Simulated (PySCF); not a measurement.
Constitutional and geometric isomers with formula C2H10Si2. Gas-phase values, no solvent. One relaxed conformer stands for each flexible species; it need not be the lowest. Strings in code marks are SMILES.

The numbers are results of PBE-D3(BJ)/def2-TZVP // PBE0-D3(BJ)/def2-TZVP in PySCF, not measurements. All candidates: neutral, multiplicity 1. 

```json
{
  "HOMO": "-6.82 eV",
  "HOMO–LUMO gap": "6.40 eV",
  "LUMO": "-0.42 eV"
}
```

Q: Say which member has these values.
A. `C[SiH2][SiH2]C` (C–Si–Si–C torsion 180°)
B. `[SiH3]CC[SiH3]` (Si–C–C–Si torsion 180°)
C. `CC([SiH3])[SiH3]`
D. `C[SiH2]C[SiH3]` (C–Si–C–Si torsion 61°)

A: B, `[SiH3]CC[SiH3]` (Si–C–C–Si torsion 180°). The others give `C[SiH2]C[SiH3]` (C–Si–C–Si torsion 61°): -7.32 eV, 7.06 eV, -0.25 eV; `C[SiH2][SiH2]C` (C–Si–Si–C torsion 180°): -6.57 eV, 5.84 eV, -0.73 eV; `CC([SiH3])[SiH3]`: -7.09 eV, 6.58 eV, -0.50 eV
